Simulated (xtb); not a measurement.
xtb input:

```bash
xtb mol.xyz --gfnff --opt tight --chrg 0 --uhf 0
```
mol.xyz:
```
2

Sn    -0.00000000    -0.00000000    -0.53882161
S      0.00000000     0.00000000     1.68381755
```

Q: Which total energy does the run end on?

A: -0.10113 Eh (GFN-FF).
